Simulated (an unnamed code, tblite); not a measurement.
Isomers of Hg6Te3Br6 (singlet), found by a short tight-binding search and relaxed with PBE-D4/def2-SVP in the unnamed code.

In the def2 sets Hg, Te take a core potential; there is no spin–orbit coupling. The xTB rows come from tblite. Correlated methods freeze 66 core orbitals; core or outer-core shells of Hg, Te, Br are correlated, in sets that lack core-valence functions. Single mean-field runs in def2-SVP, def2-TZVP are fitted with def2-universal-jkfit.

Other spin states weren't relaxed.

A:

Cartesian coordinates in Å:
```
Hg -2.469 -0.200 -2.599
Hg 1.915 -1.542 3.265
Hg 1.467 0.706 -2.620
Hg 0.918 1.838 1.262
Hg -0.464 -1.991 0.141
Hg -2.862 0.946 0.932
Te -0.239 2.159 -1.132
Te -0.715 -1.365 2.716
Te -3.784 -1.161 -0.457
Br -1.403 0.816 -4.623
Br 4.273 -2.074 3.780
Br 3.207 -0.361 -4.012
Br -2.149 2.943 2.271
Br 2.264 1.696 3.372
Br 0.040 -2.411 -2.294
```

B:

```xyz
15

Hg    0.160   -3.401   -1.473
Hg   -3.191   -1.916    0.437
Hg   -1.495    0.413    2.808
Hg    1.390    3.659   -1.435
Hg   -0.461    0.397   -0.861
Hg    2.661    1.373    1.601
Te   -3.734    0.536    1.367
Te    0.436   -1.700    0.590
Te    0.537    2.908    1.012
Br    0.174   -4.929   -3.412
Br    0.638    0.318    4.124
Br    2.377    4.500   -3.538
Br   -2.987   -4.176   -0.600
Br    4.682    0.051    2.084
Br   -1.188    1.967   -2.705
```

C:

```csv
atom,x (Å),y (Å),z (Å)
Hg1,-0.7611,-2.6391,-1.1031
Hg2,1.1495,0.7297,-1.2807
Hg3,-1.8315,2.7982,-2.4566
Hg4,-0.2070,3.0817,1.0007
Hg5,2.8271,-2.1600,0.6046
Hg6,-0.4536,-0.0729,2.5212
Te7,-1.1393,2.3713,3.4172
Te8,1.7613,-1.9096,-1.9303
Te9,0.6599,3.5026,-1.6224
Br10,-0.0207,-2.5521,2.0397
Br11,-1.6483,0.2955,-0.5139
Br12,4.2872,-2.9188,2.4605
Br13,-4.0502,2.5009,-3.4849
Br14,-2.9137,-3.8528,-0.9340
Br15,2.3405,0.8254,1.2819
```

D:

```xyz
15

Hg    0.620    1.208   -1.964
Hg    0.651    1.006    2.223
Hg    3.745    2.078   -0.107
Hg   -1.339   -2.377    1.974
Hg   -2.447    1.236    0.522
Hg   -1.615   -2.106   -1.900
Te    0.316   -1.742   -0.056
Te    1.220    3.067   -0.108
Te   -1.925    1.067    3.117
Br   -2.655    1.359   -1.975
Br    6.102    1.427   -0.457
Br   -3.433   -2.674   -3.471
Br    3.069    0.139    2.312
Br   -2.824   -3.258    3.752
Br    0.514   -0.429   -3.862
```

Q: Estimate their order by electronic energy at PBE0-D4/def2-TZVP, counted from the lowest.

A: C (0.0) < A (6.1) < D (8.3) < B (11.8), in kcal/mol.

Q: Do the other levels pick the same lowest one?

A: All that were run do. Energies above each level's lowest (kcal/mol):

| level | A | B | C | D |
| --- | --- | --- | --- | --- |
| GFN1-xTB | 40.0 | 44.7 | 0.0 | 34.1 |
| GFN2-xTB | 24.0 | 31.9 | 0.0 | 25.4 |
| HF/def2-SVP | 7.5 | 9.5 | 0.0 | 11.3 |
| PBE-D4/def2-SVP | 9.2 | 16.2 | 0.0 | 12.1 |
| PBE-D4/def2-TZVP | 5.8 | 11.4 | 0.0 | 7.7 |
| r2SCAN-D4/def2-SVP | 10.4 | 17.3 | 0.0 | 13.9 |
| PBE0-D4/def2-SVP | 9.6 | 16.7 | 0.0 | 12.9 |
| PBE0-D4/def2-TZVP | 6.1 | 11.8 | 0.0 | 8.3 |
| BHLYP-D4/def2-SVP | 10.2 | 18.8 | 0.0 | 14.3 |
| RPA@PBE/def2-SVP | 9.4 | 16.2 | 0.0 | 12.5 |
| MP2/def2-SVP | 9.1 | 16.6 | 0.0 | 12.6 |
Point groups (tolerance 0.1 Å): A not assigned, B not assigned, C not assigned, D not assigned. A and B have the same bonds, so they are conformers or stereoisomers. Lower isomers may exist. From def2-SVP to def2-TZVP the PBE0 values move by up to 4.9 kcal/mol, so results in the small set are rough.

Cost: 40 timed runs behind this (inputs of 15 atoms), on 1 to 2 threads of AMD EPYC 7R13, plus one NVIDIA H100 GPU for 32 of the runs. For example: BHLYP-D4/def2-SVP single point in the unnamed code (4 runs), 4.4 to 8.5 s each on one NVIDIA H100 GPU, with 2 threads; PBE-D4/def2-SVP single point in the unnamed code (4 runs), 4.9 to 11 s each on one NVIDIA H100 GPU, with 2 threads; PBE-D4/def2-TZVP single point in the unnamed code (4 runs), 7 to 10 s each on one NVIDIA H100 GPU, with 2 threads; PBE0-D4/def2-TZVP single point in the unnamed code (4 runs), 7.5 to 11 s each on one NVIDIA H100 GPU, with 2 threads; MP2/def2-SVP single point in the unnamed code (4 runs), 10 to 13 s each on one NVIDIA H100 GPU, with 2 threads. The hosts and some GPUs were shared, and the unnamed code was a development build.
